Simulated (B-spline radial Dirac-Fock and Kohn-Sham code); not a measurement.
Ionisation of each subshell: Lr¹²⁺

System: Lr¹²⁺, [Rn] 5f5 (tabulated as the ground configuration, which this calculation does not bear out); nuclear rms radius 5.9465 fm (A = 266).

The run's input, task.json:

```json
{"items": [{
  "Z": 103,
  "q": 12,
  "cfg": [[1, 0, 2], [2, 0, 2], [2, 1, 6], [3, 0, 2], [3, 1, 6], [3, 2, 10], [4, 0, 2], [4, 1, 6], [4, 2, 10], [4, 3, 14], [5, 0, 2], [5, 1, 6], [5, 2, 10], [5, 3, 5], [6, 0, 2], [6, 1, 6]],
  "A": 266,
  "rrms": 5.9465,
  "do": ["binding"]
}]}
```

Launch: `python xray_run.py task.json out`

Model: multi-electron Dirac-Fock with separately optimised hole states, Breit and Lamb-shift corrections added in first order. Program: a radial finite-basis atomic code. Electron correlation is not included. Energies are counted from the vacuum level.

All terms are in eV, carry their sign (relaxation lowers the binding energy) and add up to the binding energy; ⟨r⟩ is the mean radius of the orbital in the initial state.

```tsv
subshell	−ε (Koopmans)	relaxation	Gaunt	retardation	QED	binding energy	⟨r⟩ (bohr)
K	154430.0	-111.61	-796.75	77.77	-385.72	153213.7	0.011
L1	30582.3	-64.18	-103.74	8.51	-68.98	30353.9	0.047
L2	29602.5	-71.12	-172.64	14.50	-9.79	29363.4	0.037
L3	22767.7	-62.13	-101.61	25.90	-9.87	22620.0	0.049
M1	8271.4	-34.64	-21.72	1.90	-16.04	8200.9	0.123
M2	7820.0	-36.61	-35.47	2.32	-2.75	7747.4	0.115
M3	6185.7	-31.75	-20.30	5.46	-2.78	6136.3	0.136
M4	5492.7	-35.94	-15.52	1.59	1.03	5443.9	0.117
M5	5188.6	-34.45	-11.00	1.73	0.32	5145.2	0.123
N1	2472.3	-14.74	-5.37	0.48	-4.42	2448.2	0.265
N2	2259.8	-15.07	-8.85	0.54	-0.64	2235.7	0.262
N3	1804.5	-12.65	-4.53	1.38	-0.68	1788.0	0.300
N4	1472.3	-13.19	-2.82	0.23	0.33	1456.9	0.293
N5	1392.5	-12.53	-1.69	0.28	0.15	1378.8	0.304
N6	955.3	-13.86	-0.19	-0.12	0.35	941.5	0.286
N7	933.1	-13.51	0.33	-0.11	0.26	920.1	0.291
O1	780.8	-4.78	-1.34	0.11	-1.21	773.6	0.534
O2	688.0	-4.62	-2.17	0.11	-0.13	681.2	0.547
O3	564.4	-3.59	-1.00	0.35	-0.15	560.0	0.621
O4	423.5	-3.22	-0.45	0.03	0.11	420.0	0.665
O5	404.2	-2.97	-0.19	0.04	0.07	401.1	0.688
O6,7	244.5	-2.10	0.21	-0.04	0.08	242.6	0.809
P1	289.0	-0.76	-0.35	0.02	-0.33	287.6	1.053
P2	251.4	-0.73	-0.55	0.02	-0.03	250.1	1.107
P3	218.2	-0.49	-0.25	0.09	-0.03	217.6	1.245
```

For the deepest level, K (1s), the Breit terms make up -0.469 % of the binding energy, QED -0.252 % and orbital relaxation -0.073 %.

Going to the tabulated ground configuration of the next ion removes an electron from O6,7 (5f), computed at 242.6 eV. NIST lists 244 ± 3 eV as the ionisation energy of this species (theoretical), +1.37 eV from the computed value, within the stated uncertainty.
